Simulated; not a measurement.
Compare A (`C=COCc1ccccc1`) with its isomer B (`c1ccc2c(c1)CCOC2`).

Program: an electronic-structure code. Geometries: PBE0-D4/def2-TZVP. ΔE: electronic, gas phase. CCSD(T)/CBS adds triple-zeta CCSD(T) − MP2 to the extrapolated MP2 energy (def2 sets, frozen cores). Functionals use def2-TZVPP. Each species was taken in one conformer, which may not be the lowest.

Question: Which isomer does CCSD(T)/CBS put lower? Give the gap. (An estimate is asked.)

Answer: the program gave: B, by 21.4 kcal/mol.

Question: Give E(B) − E(A) in kcal/mol with CCSD(T)/def2-TZVPP, PBE-D4, HF/def2-TZVPP, PBE0-D4, ωB97M-V, MP2/def2-TZVPP, CCSD/def2-TZVPP. (Best estimate.)

Answer: Computed: CCSD(T)/def2-TZVPP -21.5, PBE-D4 -20.8, HF/def2-TZVPP -17.2, PBE0-D4 -24.2, ωB97M-V -21.6, MP2/def2-TZVPP -24.0, CCSD/def2-TZVPP -21.7. None reverses the order clearly.

Largest T1 diagnostic: 0.011.

In def2-TZVPP, CCSD(T) changes the Hartree–Fock value by −4.3 kcal/mol (the triples alone add +0.2 kcal/mol) and MP2 changes it by −6.8 kcal/mol. From PBE to PBE0 (25 % exact exchange), in def2-TZVPP and without D4, E(B) − E(A) moves by −3.7 kcal/mol.

Wall-clock times of runs on species here (20 atoms): PBE0-D4/def2-TZVPP single point (2 runs), 2.7 to 5.5 s each; CCSD(T)/def2-TZVPP single point (2 runs), 31 to 32 s each. They ran on one NVIDIA H100 GPU, with 4 to 6 threads of AMD EPYC 7R13 (where recorded). Some hosts and some GPUs were shared, and the program was a development build.
